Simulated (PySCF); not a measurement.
Isomers of C6H14OSi, one conformer each; single-point electronic energies without zero-point terms and without any empirical dispersion term.

Level: PBE0/pcSseg-1 in PySCF, non-relativistic, each on one gas-phase PBE0-D3(BJ)/def2-SVP geometry that isn't relaxed in the solvent. The solvent is an IEF-PCM continuum (van der Waals radii × 1.2). The model holds no explicit solvent molecules, cavitation or dispersion.

| isomer | relative energy, gas (kcal/mol) | dipole (D) |
| --- | --- | --- |
| `O=C([SiH2]C(C)(C)C)C` | 0.0 | 1.83 |
| `C(OC)[C@H]1CC[SiH2]C1` | 2.1 | 1.29 |

Question: How do the relative energies look in benzene (ε = 2.271)?

Answer: 
```
                 isomer  relative energy, solvent (kcal/mol)  E(solvent) − E(gas) (kcal/mol)  dipole in solvent (D)
 `O=C([SiH2]C(C)(C)C)C`                                  0.0                            -1.6                   2.15
`C(OC)[C@H]1CC[SiH2]C1`                                  2.5                            -1.2                   1.46
```

The order is unchanged. Conformers: `[CH3:1][C:2](=[O:3])[SiH2:4][C:5]([CH3:6])([CH3:7])[CH3:8]` with C1–C2–Si4–C5 176°; `[CH3:1][O:2][CH2:3][C@H:4]1[CH2:5][CH2:6][SiH2:7][CH2:8]1` with C1–O2–C3–C4 -178°, O2–C3–C4–C5 60°, C3–C4–C5–C6 176°, C4–C5–C6–Si7 -38°, C5–C6–Si7–C8 14°, C6–Si7–C8–C4 12°. `O=C([SiH2]C(C)(C)C)C` gains most from the continuum, and it has the largest gas-phase dipole. The gains span 0.4 kcal/mol, the gas-phase energies 2.1 kcal/mol.

Time and hardware: 4 timed runs behind this (PBE0/pcSseg-1 NMR shielding; inputs of 22 atoms) needed 76 to 96 s of wall time each, on one thread of Arm Neoverse N1. The hosts were shared with other jobs.
